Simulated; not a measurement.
`F[SiH2]F` + `F[CH2][SnH3]` → `F[SiH2][CH](F)[SnH3]` + H–F  (formal exchange of groups at the Si–F bond)

Program: an electronic-structure code. Geometries: PBE0-D4/def2-TZVP. ΔE: electronic, gas phase. CCSD(T)/CBS adds triple-zeta CCSD(T) − MP2 to the extrapolated MP2 energy (def2 sets, frozen cores). This one scheme is used for every species. DFT in def2-TZVPP. B3LYP here is the variant with VWN-RPA as its local correlation; programs differ in this. def2 core potentials past Kr. For Sn outer-core shells are correlated without core-valence functions, which leaves a few kJ/mol of doubt a bond. One conformer a species, not always the lowest.

```json
{"level": "PBE-D4", "ΔE (kJ/mol)": "145.4"}
{"level": "PBE", "ΔE (kJ/mol)": "152.8"}
{"level": "r2SCAN", "ΔE (kJ/mol)": "162.5"}
{"level": "B3LYP", "ΔE (kJ/mol)": "170.8"}
{"level": "HF/def2-TZVPP", "ΔE (kJ/mol)": "188.7"}
{"level": "SCS-MP2/def2-TZVPP", "ΔE (kJ/mol)": "165.6"}
{"level": "HF/def2-QZVPP", "ΔE (kJ/mol)": "191.2"}
{"level": "HF/CBS(def2)", "ΔE (kJ/mol)": "191.6"}
```

Question: What does CCSD(T)/CBS give? (Estimate.)

Answer: the program gave: +155.8 kJ/mol. The listed levels differ from it by -10.4, -3.0, 6.7, 15.0, 32.9, 9.8, 35.4, 35.8 kJ/mol.

Largest T1 diagnostic among the species: 0.013.

In def2-TZVPP, CCSD(T) changes the Hartree–Fock value by −29.8 kJ/mol (the triples alone add −4.3 kJ/mol) and MP2 changes it by −29.0 kJ/mol. The D4 term adds −11.9 kJ/mol with B3LYP and −6.6 kJ/mol with PBE0; it sums over pairs of atoms, weighted by their polarisabilities, and B3LYP, whose exchange is more repulsive, gets the larger term. From PBE to PBE0 (25 % exact exchange), in def2-TZVPP and without D4, ΔE moves by +3.9 kJ/mol.

CCSD(T)/CBS has its own doubt, a few kJ/mol and more with outer-core shells, so smaller differences from it don't rank the levels.

Wall times of runs on species here (2 to 11 atoms): PBE-D4/def2-TZVPP single point (4 runs), 0.2 to 4.1 s each on 2 to 4 threads; MP2/def2-QZVPP single point (2 runs), 2.8 to 11 s each on 2 threads, plus one NVIDIA H100 GPU for one of the runs. They ran on various AMD EPYC, Arm Neoverse and Intel Xeon processors (where recorded). Some hosts and some GPUs were shared, and the program was a development build.
